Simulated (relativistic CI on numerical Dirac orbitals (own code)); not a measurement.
Calculated at this level of theory: Dirac-Coulomb-Breit CI, orbitals from a KLI potential per configuration, model QED, unscaled Slater integrals (own radial code, finite nucleus).

Configuration list (outside the closed core [Kr] 4d10): 4f14.5s2.5p5, 4f14.5s.5p6, 4f14.5s2.5p4.5d, 4f14.5s.5p5.5d, 4f14.5s2.5p4.5f, 4f14.5s2.5p4.5g, 4f14.5s.5p5.5f, 4f13.5s2.5p6, 4f14.5p6.5d, 4f14.5s2.5p4.6s, 4f14.5s.5p4.5d2, 4f14.5s.5p5.5g, 4f14.5s2.5p3.5d.5f, 4f14.5s2.5p4.6p, 4f14.5p6.5f, 4f13.5s2.5p5.5d, 4f14.5p6.6s, 4f14.5s.5p4.5d.6s, 4f14.5s.5p5.6s, 4f14.5s2.5p4.6d, 4f14.5s2.5p3.5f.6s, 4f14.5s.5p5.6p, 4f14.5p6.5g, 4f14.5s2.5p4.6f, 4f14.5s2.5p3.5d2, 4f14.5s2.5p2.5d3, 4f14.5s.5p3.5d3, 4f14.5s2.5p2.5d2.5f, 4f14.5s2.5p2.5d2.5g, 4f14.5s.5p3.5d2.5f, 4f14.5s2.5p3.6s2, 4f14.5s2.5p2.5d.6s2, 4f14.5s.5p3.5d.6s2, 4f14.5s2.5p2.5f.6s2, 4f14.5s2.5p2.5g.6s2, 4f14.5s.5p3.5f.6s2. Double excitations out of closed p, d and f shells are left out; levels of such configurations are missing from the list, as are those of other unlisted configurations, and high levels can miss mixing partners. These lack a partner that the ground configuration has and come out too high: 4f14.5s2.5p4.6s, 4f14.5s.5p5.5g, 4f14.5s2.5p4.6p, 4f13.5s2.5p5.5d, 4f14.5s.5p5.6s.

At this charge energies of transitions that change n are usually good to better than 1 %, and those within a shell (Δn = 0) to a few per cent.

Outline of the computed level scheme of Bk XXXI. Lowest level of each configuration: 4f14.5s2.5p5 2P°_3/2 at 0.000 eV; 4f14.5s2.5p4.5d 4D_3/2 at 114.049 eV; 4f14.5s.5p6 2S_1/2 at 178.721 eV; 4f14.5s2.5p3.5d2 4F°_3/2 at 233.452 eV.

Some strong electric-dipole decays among the lowest 45 levels: 4f14.5s2.5p4.5d 2S_1/2 → 4f14.5s2.5p5 2P°_3/2 (3.0e+12 s⁻¹); 4f14.5s2.5p4.5d 2D_5/2 → 4f14.5s2.5p5 2P°_3/2 (2.3e+12 s⁻¹); 4f14.5s2.5p4.5d 2P_3/2 → 4f14.5s2.5p5 2P°_3/2 (2.1e+12 s⁻¹); 4f14.5s2.5p4.5d 2P_1/2 → 4f14.5s2.5p5 2P°_1/2 (1.4e+12 s⁻¹); 4f14.5s2.5p4.5d 2D_3/2 → 4f14.5s2.5p5 2P°_1/2 (9.1e+11 s⁻¹); 4f14.5s.5p6 2S_1/2 → 4f14.5s2.5p5 2P°_3/2 (8.3e+11 s⁻¹); 4f14.5s2.5p4.5d 2D_5/2 → 4f14.5s2.5p5 2P°_3/2 (7.9e+11 s⁻¹); 4f14.5s2.5p4.5d 2P_3/2 → 4f14.5s2.5p5 2P°_3/2 (5.4e+11 s⁻¹).

LS names give the leading component of a level, which can be under half, so a name can repeat, a term be missing and a line seem to break the LS rules.

Run time: the calculation behind this took 20 s of wall time on one thread of Arm Neoverse V2. The host was shared with other jobs.
